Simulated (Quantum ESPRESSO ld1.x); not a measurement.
Fr III, 85 electrons, occupied as [Hg] 6p5 (the NIST ground configuration).

Calculated with ld1.x of Quantum ESPRESSO 7.5: scalar-relativistic Kohn-Sham, LDA (Slater exchange, Perdew-Wang correlation), spin-polarised, spherical densities, point nucleus; open shells are filled with parallel spins first.

Energy parts (eV):
total: -659743.6
kinetic: 760016.6
electron-nucleus: -1656730.2
Hartree: 248261.8
exchange-correlation: -11291.7

Orbitals (lengths in bohr, moments of r in powers of bohr; <r^-3> diverges for s and p1/2):
[
 {"orbital": "1s up", "occ.": "1", "eigenvalue (eV)": "-101359.622", "<r^-3>": "-", "<1/r>": "111.5", "<r^2>": "0.0003054"},
 {"orbital": "1s down", "occ.": "1", "eigenvalue (eV)": "-101359.592", "<r^-3>": "-", "<1/r>": "111.5", "<r^2>": "0.0003054"},
 {"orbital": "2s up", "occ.": "1", "eigenvalue (eV)": "-18557.103", "<r^-3>": "-", "<1/r>": "26.23", "<r^2>": "0.004599"},
 {"orbital": "2s down", "occ.": "1", "eigenvalue (eV)": "-18557.087", "<r^-3>": "-", "<1/r>": "26.23", "<r^2>": "0.004599"},
 {"orbital": "2p up", "occ.": "3", "eigenvalue (eV)": "-15688.127", "<r^-3>": "37590", "<1/r>": "22.50", "<r^2>": "0.004007"},
 {"orbital": "2p down", "occ.": "3", "eigenvalue (eV)": "-15688.104", "<r^-3>": "37590", "<1/r>": "22.50", "<r^2>": "0.004007"},
 {"orbital": "3s up", "occ.": "1", "eigenvalue (eV)": "-4589.454", "<r^-3>": "-", "<1/r>": "9.701", "<r^2>": "0.02950"},
 {"orbital": "3s down", "occ.": "1", "eigenvalue (eV)": "-4589.435", "<r^-3>": "-", "<1/r>": "9.701", "<r^2>": "0.02950"},
 {"orbital": "3p up", "occ.": "3", "eigenvalue (eV)": "-3781.370", "<r^-3>": "8918", "<1/r>": "8.635", "<r^2>": "0.03105"},
 {"orbital": "3p down", "occ.": "3", "eigenvalue (eV)": "-3781.349", "<r^-3>": "8918", "<1/r>": "8.635", "<r^2>": "0.03105"},
 {"orbital": "3d up", "occ.": "5", "eigenvalue (eV)": "-3020.279", "<r^-3>": "1039", "<1/r>": "8.063", "<r^2>": "0.02576"},
 {"orbital": "3d down", "occ.": "5", "eigenvalue (eV)": "-3020.260", "<r^-3>": "1039", "<1/r>": "8.063", "<r^2>": "0.02576"},
 {"orbital": "4s up", "occ.": "1", "eigenvalue (eV)": "-1121.907", "<r^-3>": "-", "<1/r>": "4.211", "<r^2>": "0.1384"},
 {"orbital": "4s down", "occ.": "1", "eigenvalue (eV)": "-1121.877", "<r^-3>": "-", "<1/r>": "4.211", "<r^2>": "0.1384"},
 {"orbital": "4p up", "occ.": "3", "eigenvalue (eV)": "-857.480", "<r^-3>": "2273", "<1/r>": "3.746", "<r^2>": "0.1600"},
 {"orbital": "4p down", "occ.": "3", "eigenvalue (eV)": "-857.448", "<r^-3>": "2273", "<1/r>": "3.746", "<r^2>": "0.1600"},
 {"orbital": "4d up", "occ.": "5", "eigenvalue (eV)": "-571.508", "<r^-3>": "237.8", "<1/r>": "3.380", "<r^2>": "0.1766"},
 {"orbital": "4d down", "occ.": "5", "eigenvalue (eV)": "-571.473", "<r^-3>": "237.8", "<1/r>": "3.380", "<r^2>": "0.1766"},
 {"orbital": "4f up", "occ.": "7", "eigenvalue (eV)": "-260.849", "<r^-3>": "51.12", "<1/r>": "3.019", "<r^2>": "0.1864"},
 {"orbital": "4f down", "occ.": "7", "eigenvalue (eV)": "-260.811", "<r^-3>": "51.13", "<1/r>": "3.019", "<r^2>": "0.1863"},
 {"orbital": "5s up", "occ.": "1", "eigenvalue (eV)": "-238.231", "<r^-3>": "-", "<1/r>": "1.846", "<r^2>": "0.6275"},
 {"orbital": "5s down", "occ.": "1", "eigenvalue (eV)": "-238.153", "<r^-3>": "-", "<1/r>": "1.846", "<r^2>": "0.6274"},
 {"orbital": "5p up", "occ.": "3", "eigenvalue (eV)": "-159.848", "<r^-3>": "489.4", "<1/r>": "1.591", "<r^2>": "0.8066"},
 {"orbital": "5p down", "occ.": "3", "eigenvalue (eV)": "-159.759", "<r^-3>": "489.5", "<1/r>": "1.592", "<r^2>": "0.8060"},
 {"orbital": "5d up", "occ.": "5", "eigenvalue (eV)": "-73.936", "<r^-3>": "38.56", "<1/r>": "1.274", "<r^2>": "1.219"},
 {"orbital": "5d down", "occ.": "5", "eigenvalue (eV)": "-73.778", "<r^-3>": "38.67", "<1/r>": "1.275", "<r^2>": "1.215"},
 {"orbital": "5f up", "occ.": "0", "eigenvalue (eV)": "-7.334", "<r^-3>": "1.296", "<1/r>": "0.5090", "<r^2>": "9.446"},
 {"orbital": "5f down", "occ.": "0", "eigenvalue (eV)": "-6.936", "<r^-3>": "1.253", "<1/r>": "0.4975", "<r^2>": "10.22"},
 {"orbital": "6s up", "occ.": "1", "eigenvalue (eV)": "-44.452", "<r^-3>": "-", "<1/r>": "0.7509", "<r^2>": "3.352"},
 {"orbital": "6s down", "occ.": "1", "eigenvalue (eV)": "-43.907", "<r^-3>": "-", "<1/r>": "0.7527", "<r^2>": "3.344"},
 {"orbital": "6p up", "occ.": "3", "eigenvalue (eV)": "-27.319", "<r^-3>": "68.92", "<1/r>": "0.5958", "<r^2>": "5.156"},
 {"orbital": "6p down", "occ.": "2", "eigenvalue (eV)": "-26.732", "<r^-3>": "68.80", "<1/r>": "0.5950", "<r^2>": "5.187"},
 {"orbital": "6d up", "occ.": "0", "eigenvalue (eV)": "-11.489", "<r^-3>": "3.150", "<1/r>": "0.3842", "<r^2>": "12.03"},
 {"orbital": "6d down", "occ.": "0", "eigenvalue (eV)": "-11.117", "<r^-3>": "2.980", "<1/r>": "0.3771", "<r^2>": "12.46"},
 {"orbital": "7s up", "occ.": "0", "eigenvalue (eV)": "-12.302", "<r^-3>": "-", "<1/r>": "0.3198", "<r^2>": "17.55"},
 {"orbital": "7s down", "occ.": "0", "eigenvalue (eV)": "-12.107", "<r^-3>": "-", "<1/r>": "0.3160", "<r^2>": "17.89"},
 {"orbital": "7p up", "occ.": "0", "eigenvalue (eV)": "-8.332", "<r^-3>": "13.39", "<1/r>": "0.2539", "<r^2>": "28.12"},
 {"orbital": "7p down", "occ.": "0", "eigenvalue (eV)": "-8.227", "<r^-3>": "13.09", "<1/r>": "0.2513", "<r^2>": "28.68"}
]

The highest occupied level is 6p down at -26.732 eV. For comparison, the ionisation energy in NIST's Atomic Spectra Database is 34 eV (semi-empirical). In exact Kohn-Sham theory the highest level is minus the ionisation energy, but local and semilocal functionals leave it too shallow, through self-interaction and a potential that decays too fast; potentials with the right tail come closer. The density falls to 0.001 e/bohr^3 at r = 3.97 bohr. Spin moment in Bohr magnetons: 1.

Run on one thread of a shared host, so times are rough (Intel(R) Xeon(R) Processor @ 2.60GHz): 0.97 s of CPU time, 1 s wall, 25 iterations on 2135 mesh points.

Beside tabulated values, note that scalar-relativistic runs lack spin-orbit coupling.
